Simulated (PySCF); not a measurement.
Calculation: PySCF 2.14.0 with PBE-D3(BJ)/def2-TZVP // PBE0-D3(BJ)/def2-SVP. All species are isolated molecules in the gas phase. One relaxed conformer stands for a flexible species; it need not be the lowest. Excitations are Tamm–Dancoff values on a coarser integration grid. The basis has no diffuse functions, so Rydberg states are missing or too high.

Reference species (SMILES): `O=S1(=O)C=CC=C1c1cccs1` (S–C–C–S torsion 180°) (neutral, multiplicity 1).

| Property | Value |
|---|---|
| S1–T1 gap (TDA) | 1.39 eV |
| brightest of the four lowest singlets (TDA) | 3.28 eV |
| S1 excitation (TDA) | 3.28 eV |
| HOMO | -5.62 eV |

Changed species: `c1csc(c1)[C]1=CC=[CH][SnH2]1` (Sn–C–C–S torsion 0°) (E = [SnH2]; the reference has E = S(=O)(=O)).

### Question
Predict the effect on the S1–T1 gap (TDA), brightest of the four lowest singlets (TDA), S1 excitation (TDA) and HOMO.

### Answer
the S1–T1 gap (TDA) increases by 0.12 eV, to 1.51 eV; the brightest of the four lowest singlets (TDA) goes up by 0.22 eV, to 3.50 eV; the S1 excitation (TDA) increases by 0.22 eV, to 3.50 eV; the HOMO increases by 0.60 eV, to -5.02 eV.
